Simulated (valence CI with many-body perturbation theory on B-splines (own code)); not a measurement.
## E1 line list for Rf⁷²⁺

Method: valence CI with perturbative core correlation (CI+MBPT): four valence electrons over a frozen Dirac-Fock core [Ar] 3d10, radial functions for each j: 11 s, 11 p, 9 d, 7 f, 5 g, 2 h, 1 i, with the one-electron correlation potential Σ1, the two-electron term Σ2, the three-electron term Σ3, Breit, model QED; selected CI, second order for the rest (own B-spline code, finite nucleus).

No measured spectrum was set against this ion. As an estimate, large intervals hold to a few tenths of a per cent, small ones and those within an open d or f shell to about a per cent.

Lines 51 to 100 of 250 in falling wavelength, among levels below 1881.1 eV, chosen from the strongest by gf and those to the six lowest levels. Wavelengths and rates use the calculated energies. Electric multipoles are in the length gauge, E1 and E2 with the static RPA response of the core. Weak lines are less certain than strong ones. Lines between different terms over intervals too small for the method are left out, as are lines whose strength nearly cancels. Where a level lies close to another of its J and parity, the split of strength between their lines is uncertain. The highest levels of a list are the least certain.

Levels are named by their leading jj configuration (3d3/2^4 stands for four electrons in 3d with j = 3/2), which in mixed levels can hold well under half, so a name can repeat and another be missing. Letters in brackets count levels of one name in rising energy.

```csv
λ vac (Å),Upper,Lower,A (s⁻¹),S (a.u.)
55.68,(4p1/2^2 4p3/2^2) J=2,(4s 4p1/2 4p3/2^2) J=2 [a],4.22e+10,1.80e-02
51.06,(4s 4p1/2^2 4d3/2) J=1,(4s 4p1/2^2 4p3/2) J=1,6.21e+10,1.22e-02
50.63,(4s 4p1/2 4p3/2 4d3/2) J=2 [a],(4s 4p1/2 4p3/2^2) J=3,5.29e+10,1.69e-02
49.67,(4s 4p1/2^2 4d3/2) J=2,(4s 4p1/2^2 4p3/2) J=1,1.25e+10,3.77e-03
49.26,(4s 4p1/2 4p3/2 4d3/2) J=2 [b],(4s 4p1/2 4p3/2^2) J=2 [b],5.67e+10,1.67e-02
48.63,(4p1/2^2 4p3/2 4d3/2) J=2,(4p1/2^2 4p3/2^2) J=2,6.58e+10,1.87e-02
48.28,(4s^2 4p1/2 4d3/2) J=2,(4s^2 4p1/2 4p3/2) J=2,5.52e+10,1.53e-02
47.08,(4s^2 4p1/2 4d3/2) J=2,(4s^2 4p1/2 4p3/2) J=1,3.62e+09,9.34e-04
46.72,(4s 4p1/2^2 4d3/2) J=1,(4s 4p1/2^2 4p3/2) J=2,1.83e+10,2.76e-03
45.55,(4s 4p1/2^2 4d3/2) J=2,(4s 4p1/2^2 4p3/2) J=2,6.71e+10,1.56e-02
42.94,(4s^2 4p1/2 4d3/2) J=1,(4s^2 4p1/2 4p3/2) J=2,2.30e+07,2.69e-06
42.00,(4s^2 4p1/2 4d3/2) J=1,(4s^2 4p1/2 4p3/2) J=1,4.07e+10,4.46e-03
39.00,(4s 4p1/2^2 4d5/2) J=3,(4s^2 4p1/2 4d3/2) J=2,3.54e+08,7.26e-05
38.98,(4s 4p1/2^2 4f7/2) J=3,(4s 4p1/2^2 4d5/2) J=2,5.25e+11,1.07e-01
38.62,(4s^2 4p1/2 4f7/2) J=3,(4s^2 4p1/2 4d5/2) J=3,5.07e+10,1.01e-02
38.55,(4s^2 4p1/2 4f7/2) J=4,(4s^2 4p1/2 4d5/2) J=3,5.32e+11,1.35e-01
38.37,(4s^2 4p1/2 4f7/2) J=3,(4s^2 4p1/2 4d5/2) J=2,6.33e+11,1.24e-01
38.16,(4s 4p1/2^2 4f7/2) J=4,(4s 4p1/2^2 4d5/2) J=3,4.84e+11,1.19e-01
37.46,(4s 4p1/2^2 4d5/2) J=2,(4s^2 4p1/2 4d3/2) J=2,1.87e+09,2.43e-04
34.49,(4s^2 4p3/2^2) J=2,(4s^2 4p1/2 4d3/2) J=2,6.45e+07,6.53e-06
33.68,(4s 4p1/2 4p3/2 4d5/2) J=1 [a],(4s 4p1/2 4p3/2^2) J=1 [b],2.45e+11,1.39e-02
33.02,(4s 4p1/2 4p3/2 4d5/2) J=2 [b],(4s 4p1/2 4p3/2^2) J=2 [b],4.94e+11,4.39e-02
32.95,(4s 4p1/2 4p3/2 4d5/2) J=2 [b],(4s 4p1/2 4p3/2^2) J=1 [a],1.51e+11,1.33e-02
32.43,(4s 4p1/2 4p3/2 4d5/2) J=1 [b],(4s 4p1/2 4p3/2^2) J=1 [b],2.96e+11,1.49e-02
32.17,(4s 4p1/2 4p3/2 4d5/2) J=1 [b],(4s 4p1/2 4p3/2^2) J=2 [b],2.30e+11,1.13e-02
32.15,(4s 4p1/2 4p3/2 4d5/2) J=1 [a],(4s 4p1/2 4p3/2^2) J=0,4.87e+11,2.40e-02
32.14,(4s 4p1/2 4p3/2 4d5/2) J=3 [a],(4s 4p1/2 4p3/2^2) J=3,1.14e+11,1.30e-02
32.11,(4s 4p1/2^2 4d5/2) J=2,(4s 4p1/2^2 4p3/2) J=1,1.15e+12,9.44e-02
31.87,(4s^2 4p3/2 4d5/2) J=2,(4s^2 4p3/2^2) J=2,1.01e+12,8.08e-02
31.69,(4s^2 4p1/2 4d5/2) J=2,(4s^2 4p1/2 4p3/2) J=2,1.99e+11,1.56e-02
31.65,(4s^2 4d3/2^2) J=2,(4s 4p1/2 4p3/2^2) J=2 [a],3.10e+11,2.42e-02
31.62,(4s 4p1/2 4p3/2 4d5/2) J=1 [c],(4s 4p1/2 4p3/2^2) J=1 [b],2.78e+11,1.30e-02
31.60,(4s 4p1/2 4p3/2 4d5/2) J=2 [a],(4s 4p1/2 4p3/2^2) J=2 [a],6.74e+11,5.24e-02
31.58,(4s 4p1/2 4p3/2 4d5/2) J=0,(4s 4p1/2 4p3/2^2) J=1 [b],1.42e+12,2.20e-02
31.58,(4s 4p1/2 4p3/2 4d5/2) J=3 [b],(4s 4p1/2 4p3/2^2) J=3,9.44e+11,1.03e-01
31.57,(4s^2 4p1/2 4f5/2) J=2,(4s^2 4p1/2 4d3/2) J=1,7.72e+11,5.99e-02
31.52,(4s^2 4p1/2 4d5/2) J=3,(4s^2 4p1/2 4p3/2) J=2,1.35e+12,1.46e-01
31.45,(4s 4p1/2 4p3/2 4d5/2) J=2 [c],(4s 4p1/2 4p3/2^2) J=1 [b],2.50e+11,1.92e-02
31.35,(4s 4p1/2^2 4d5/2) J=3,(4s 4p1/2^2 4p3/2) J=2,1.28e+12,1.37e-01
31.31,(4s 4p1/2 4p3/2 4d5/2) J=1 [c],(4s 4p1/2 4p3/2^2) J=1 [a],1.35e+12,6.14e-02
31.27,(4s 4p1/2 4p3/2 4d5/2) J=0,(4s 4p1/2 4p3/2^2) J=1 [a],6.10e+11,9.21e-03
31.25,(4s 4p1/2 4p3/2 4d5/2) J=4 [b],(4s 4p1/2 4p3/2^2) J=3,8.57e+11,1.16e-01
31.21,(4s 4p1/2 4p3/2 4d5/2) J=2 [c],(4s 4p1/2 4p3/2^2) J=2 [b],2.91e+11,2.19e-02
31.18,(4s^2 4p3/2 4d5/2) J=1,(4s^2 4p3/2^2) J=0,1.63e+12,7.31e-02
31.17,(4s^2 4p1/2 4d5/2) J=2,(4s^2 4p1/2 4p3/2) J=1,1.48e+12,1.10e-01
31.15,(4s 4p1/2 4p3/2 4d5/2) J=2 [c],(4s 4p1/2 4p3/2^2) J=1 [a],9.23e+11,6.88e-02
31.10,(4s 4p1/2 4p3/2 4d5/2) J=2 [b],(4s 4p1/2 4p3/2^2) J=3,3.08e+11,2.29e-02
31.09,(4s 4p1/2 4p3/2 4d5/2) J=2 [d],(4s 4p1/2 4p3/2^2) J=1 [b],1.75e+12,1.30e-01
31.07,(4s 4p1/2 4p3/2 4d5/2) J=3 [d],(4s 4p1/2 4p3/2^2) J=2 [b],2.23e+12,2.31e-01
31.01,(4s 4p1/2 4p3/2 4d5/2) J=1 [b],(4s 4p1/2 4p3/2^2) J=0,9.02e+11,3.99e-02
```

Timing: the run behind this took 3.1 min of wall time on one thread of Arm Neoverse V2. The host was shared, so the time is rough.
